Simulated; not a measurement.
Correlation energies from several functionals, in hartree. Species: P4+ [Ne] 3s1; Cs [Xe] 6s1; Rn [Rn]; No+ [Rn] 5f14 7s1. All-electron calculation, non-relativistic Kohn-Sham, r2SCAN, spin-polarised, spherical densities, point nucleus; meta-GGA in the generalised Kohn-Sham scheme. Program: a radial shooting solver on a logarithmic mesh with Libxc functionals. Every spin shell is full or empty, so the densities are truly spherical. Functionals are evaluated on that one density, not self-consistently.

| functional | P4+ | Cs | Rn | No+ |
|---|---|---|---|---|
| PW92 | -0.93646 | -5.2571 | -8.9915 | -10.936 |
| VWN5 | -0.94127 | -5.2794 | -9.0270 | -10.979 |
| PZ | -0.93361 | -5.2578 | -9.0019 | -10.949 |
| Wigner | -0.55014 | -2.9011 | -4.6461 | -5.4697 |
| Chachiyo | -0.92103 | -5.1898 | -8.8947 | -10.826 |
| PBEsol | -0.48320 | -3.3410 | -5.9537 | -7.3365 |
| LYP | -0.46501 | -2.7790 | -4.6678 | -5.6238 |
| P86 | -0.46457 | -3.3569 | -5.9846 | -7.3763 |
| PW91 | -0.45564 | -3.1919 | -5.7083 | -7.0517 |
| AM05 | -0.84571 | -4.9038 | -8.4812 | -10.362 |
| TPSS | -0.40910 | -2.9572 | -5.3234 | -6.5899 |
| SCAN | -0.40505 | -2.9491 | -5.3419 | -6.6587 |
| r2SCAN | -0.40884 | -2.9675 | -5.3618 | -6.6635 |
| B95 | -0.49701 | -3.6126 | -6.6058 | -8.2475 |
| Tao-Mo | -0.36994 | -2.8579 | -5.2061 | -6.4772 |

Cost: 4 timed runs behind this took 0.17 to 0.59 s of wall time each, on one thread (processor not recorded).
